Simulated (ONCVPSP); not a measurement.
# Before and after: ONCV potential for Ra (Z = 88)

ONCVPSP 4.0.1 input, shortened (lines: element, Z, core and valence counts, functional; n l f; lmax; l rc ep ncon nbas qcut; lloc lpopt rc5 dvloc0; l nproj debl; icmod fcfact rcfact), PBE, scalar-relativistic:

```
  Ra 88.00   13    3        4      upf
    1    0    2.00
    2    0    2.00
    2    1    6.00
    3    0    2.00
    3    1    6.00
    3    2   10.00
    4    0    2.00
    4    1    6.00
    4    2   10.00
    4    3   14.00
    5    0    2.00
    5    1    6.00
    5    2   10.00
    6    0    2.00
    6    1    6.00
    7    0    1.00
    2
    0    2.40    0.00    4    8    4.80
    1    2.45    0.00    3    7    3.30
    2    2.35    0.05    4    7    4.00
    2    5    2.35    0.00
    0    2    0.70
    1    2    1.10
    2    0    3.80
    0    0.00    0.00
```

Change: d: rc 1.86.

Cutoffs: the cutoffs (Ha) at which the residual kinetic energy of the hardest occupied pseudo-wave falls to 1 and 0.1 mHa per electron; they do not see the model core or the augmentation charge, which bear on the density cutoff. Errors are all-electron minus pseudo energies relative to the spin-unpolarised reference configuration.

**Question.** How do hardness, ghosts and transferability respond?

**Answer.** The potential gets neither clearly harder nor softer (8.5 Ha and 25 Ha → 8.5 Ha and 25 Ha); a bound ghost appears in s, which as a rule spoils a file; the lowest positive-energy flag moves from none to p at 36.9 eV; of the 4 tests that both files solve, the error grows in 1 and shrinks in 0 by more than 15 % and 0.3 meV (median size 0.9 → 0.9 meV).

| quantity | base | changed |
| --- | --- | --- |
| cutoff, loose | 8.5 Ha | 8.5 Ha |
| cutoff, tight | 25 Ha | 25 Ha |
| bound ghosts | none | s |
| GHOST(+) flags under 300 eV | none | p at 36.9 eV |
| error for 6s2 6p6 7s2, meV [ΔE -5.45 eV] | +1.2 | +1.2 |
| error for 6s2 6p6 7s0, meV [ΔE 10.15 eV] | -0.5 | -0.5 |
| error for 6s2 6p6 7s1.5, meV [ΔE -3.28 eV] | +0.7 | +0.7 |
| error for 6s2 6p6 6d1 7s0, meV [ΔE 1.63 eV] | +7.1 | +19 |
| s: phases at 2.44 bohr within 0.05 rad from the reference energy up to (Ha; the scan ends near 5) | to the end of the scan | to the end of the scan |
| p: phases at 2.48 bohr within 0.05 rad from the reference energy up to (Ha; the scan ends near 5) | 1.6 | 1.2 |

 A true bound ghost makes a file unfit for plane-wave use even where its test errors are small: the radial tests pick states by their node count and pass the ghost by.

Of two timed runs behind this, the shorter took 5 s of wall time and the longer 5.3 s, on one thread (processor not recorded).
